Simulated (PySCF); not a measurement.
Start geometry of `C=[CH][AlH2-][O+](C)C` from GFN2-xTB (Å):
```
atom  x, y, z in Å
C1     2.873   -0.478    0.078
C2     2.021    0.228   -0.668
Al3    0.545    1.218    0.256
O4    -0.942    0.042    0.002
C5    -1.039   -1.221   -0.615
C6    -2.148    0.504    0.568
H7     3.764   -0.965   -0.304
H8     2.703   -0.602    1.140
H9     2.288    0.309   -1.727
H10    0.526    1.205    1.830
H11   -0.119    2.486   -0.399
H12   -1.734   -1.187   -1.459
H13   -1.372   -1.977    0.101
H14   -0.039   -1.466   -0.969
H15   -2.486   -0.166    1.363
H16   -1.925    1.486    0.986
H17   -2.925    0.595   -0.195
```

What comes out of this run: PySCF, PBE0-D3(BJ)/def2-SVP geometry optimisation, gas phase?

```
atom  x, y, z in Å
C1     2.902   -0.521   -0.212
C2     2.010    0.399   -0.617
Al3    0.608    1.101    0.577
O4    -1.012    0.144   -0.130
C5    -0.956   -1.268   -0.274
C6    -2.304    0.651    0.159
H7     3.704   -0.908   -0.855
H8     2.880   -0.933    0.807
H9     2.132    0.753   -1.653
H10    0.645    0.493    2.066
H11    0.060    2.595    0.375
H12   -1.618   -1.580   -1.096
H13   -1.259   -1.761    0.664
H14    0.084   -1.524   -0.512
H15   -2.673    0.247    1.117
H16   -2.214    1.742    0.226
H17   -2.997    0.381   -0.653
```

The energy falls by 4.1 kcal/mol over 23 energy and gradient evaluations, the largest force component goes from 0.0160 to 3.5e-04 Eh/bohr, and the atoms move by 0.530 Å rms after alignment. The bond that changes most is Al3–O4 (ends: aluminium bonded to C, O and 2 H; oxygen bonded to Al and 2 C), which lengthens by 0.097 Å. Bonds longer at the end by more than 0.005 Å: 15 of 16; shorter: 1. Among the angles that change most is Al3–O4–C5, from 131.5° to 118.5°. Among the dihedrals that turn most is H10–Al3–O4–C5, from -118° to -65°. Rotational constants go from 4726, 1649, 1347 to 4826, 1583, 1306 MHz. The orientation of the end geometry is arbitrary; only internal coordinates are fixed.

The run used 143 basis functions and 149 SCF cycles in all.

Not checked by PBE0-D3(BJ)/def2-SVP frequencies. One conformer, not necessarily the lowest.

The PBE0-D3(BJ)/def2-SVP geometry optimisation behind this (17 atoms in its input) took 3.6 min of wall time on one thread (processor not recorded).
